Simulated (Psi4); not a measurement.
C$_{2}$H$_{6}$ClGa, triplet, geometry from GFN2-xTB (such geometries of metal compounds can be far from the true shape) (a higher spin typed on purpose: for a closed-shell molecule this is an excited state). Base run: Psi4 with TPSS/def2-SV(P).

Geometry (Å):
```xyz
10

Ga    -0.2301     0.2216     0.5191
C     -1.8161    -0.9216    -0.7170
H     -1.3374    -1.1670    -1.6557
H     -2.6952    -0.3012    -0.8246
H     -1.9812    -1.7915    -0.0916
C     -0.3949     1.7321    -1.2251
H     -0.1248     1.1894    -2.1211
H      0.3520     2.4626    -0.9367
H     -1.3988     2.1334    -1.2439
Cl     1.6227    -0.8387     0.1431
```
Charge 0, spin multiplicity 3.
Orbitals are unrestricted.
All else is at Psi4's defaults (density fitting).
Base energy -2464.40568 Eh.

The base run was repeated with changes; each row names its change, and settings that it needs were set with it.

```
change                         ΔE vs base (kcal/mol)   <S^2>  SCF cycles  dipole (D)
-----------------------------  ---------------------  ------  ----------  ----------
base                                           0.000   2.011          13        2.97
charge = -1; multiplicity = 2                 -47.00   0.752          13           -
charge = 2; multiplicity = 3                   538.5   2.014          15           -
charge = 0; multiplicity = 5                   151.6   6.010          14        4.26
charge = 0; multiplicity = 7                   340.7  12.010          15        5.31
charge = 1; multiplicity = 2                   172.7   0.795          13           -
charge = 0; multiplicity = 1                   -6.31   0.000          12        2.34
charge = 1; multiplicity = 4                   226.3   3.759          14           -
```

Open shells are given as the SCF converged; they aren't shown to be the lowest states, and a large step between rows can be another state.

All states are at the same geometry, so the differences are vertical. Another spin state of an ion may lie lower. Anions depend strongly on diffuse functions, and one that lies above the neutral species isn't bound at this level. A row whose <S^2> is well above S(S+1) is a mixture of spin states.
